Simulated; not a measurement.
Consider the redistribution: `C[O][Hf]([F])([SeH])[O]C` + `OC(F)(F)[SiH3]` → `OC(F)([SiH3])[SeH]` + `C[O][Hf]([F])([F])[O]C`.

Isolated molecules relaxed with PBE0-D4/def2-TZVP; ΔE leaves out vibrations. CBS: MP2 limit from def2 TZ/QZ plus the TZ coupled-cluster correction, frozen cores. Functionals use def2-TZVPP. Elements past krypton have def2 core potentials. For Hf, Se outer-core shells are correlated without core-valence functions, which leaves a few kJ/mol of doubt a bond. Scalar relativity is left out up to krypton. Each species was taken in one conformer, which may not be the lowest.

```json
{"level": "PBE-D4", "ΔE (kJ/mol)": "-51.6"}
{"level": "PBE0-D4", "ΔE (kJ/mol)": "-41.3"}
{"level": "B2PLYP", "ΔE (kJ/mol)": "-46.1"}
{"level": "CCSD/def2-TZVPP", "ΔE (kJ/mol)": "-40.6"}
{"level": "CCSD(T)/def2-TZVPP", "ΔE (kJ/mol)": "-42.4"}
{"level": "HF/def2-QZVPP", "ΔE (kJ/mol)": "-20.3"}
{"level": "HF/CBS(def2)", "ΔE (kJ/mol)": "-20.6"}
{"level": "MP2/CBS(def2)", "ΔE (kJ/mol)": "-52.9"}
```

Problem. What does CCSD(T)/CBS give? (Best estimate.)

Solution. Computed: -47.8 kJ/mol. The listed levels differ from it by -3.8, 6.5, 1.7, 7.2, 5.4, 27.5, 27.2, -5.1 kJ/mol.

Largest T1 diagnostic among the species: 0.015.

The D4 term adds −4.9 kJ/mol with B3LYP and −2.1 kJ/mol with PBE0; it sums over pairs of atoms, weighted by their polarisabilities, and B3LYP, whose exchange is more repulsive, gets the larger term. In def2-TZVPP, CCSD(T) changes the Hartree–Fock value by −23.7 kJ/mol (the triples alone add −1.8 kJ/mol) and MP2 changes it by −28.8 kJ/mol. From PBE to PBE0 (25 % exact exchange), in def2-TZVPP and without D4, ΔE moves by +9.6 kJ/mol.

B3LYP here is the variant with VWN-RPA as its local correlation; programs differ in this.

CCSD(T)/CBS has its own doubt, a few kJ/mol and more with outer-core shells, so smaller differences from it don't rank the levels.

Wall-clock times of runs on species here (9 to 14 atoms): PBE-D4/def2-TZVPP single point (4 runs), 2.2 to 4.7 s each on 2 to 4 threads, plus one NVIDIA H100 GPU for 2 of the runs; PBE0-D4/def2-TZVP vibrational analysis (3 runs), 2.4 to 2.9 min each on 2 to 4 threads, plus one NVIDIA H100 GPU for 2 of the runs. They ran on various AMD EPYC and Arm Neoverse processors. The hosts and some GPUs were shared, so the times are rough. The program was a development build.
